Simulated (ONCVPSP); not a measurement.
## Building the ONCV potential for lead (Pb) (PW91, scalar-relativistic).

* Element: Pb
* Generator: ONCVPSP 4.0.1
* Type: optimised norm-conserving Vanderbilt (ONCV)
* Functional: PW91
* Relativity: scalar-relativistic
* Frozen core: [Xe] 4f14 5d10
* Valence charge: 4
* Reference configuration: 6s2 6p2
* Partial waves: 6s: rc 1.95 bohr, ncon 3, nbas 8, qcut 3.3 1/bohr, local; 6p: rc 2.85 bohr, ncon 3, nbas 7, qcut 2.5 1/bohr, 2 projectors, debl 1.6 Ha
* Local potential: the s channel
* Core correction: polynomial model core, fcfact 0.35

**Question.** Does the generator finish with these settings?

**Answer.** Yes, a potential is produced and its reference levels are reproduced.

**Question.** Estimate the cutoffs (Ha) at which the residual kinetic energy of the hardest occupied pseudo-wave falls to 1 and 0.1 mHa per electron.

**Answer.** 8.5 Ha and 46 Ha.

**Question.** Does the potential have ghost states?

**Answer.** No bound ghost flagged; no localised positive-energy state flagged.

**Question.** Which valence shell sets the plane-wave cutoff?

**Answer.** 6s: 9 Ha for 1 mHa per electron, against 2 Ha for 6p.

**Question.** Tests: 6s2 6p1; 6s2 6p0; 6s1 6p0; 6s0 6p4. Which has the largest error in its energy relative to the reference configuration, and how large is it?

**Answer.** 6s1 6p0, with -686 meV (all-electron minus pseudo) on +52.67 eV.

Timing: the ONCVPSP run behind this took 3.3 s of wall time on one thread (processor not recorded).
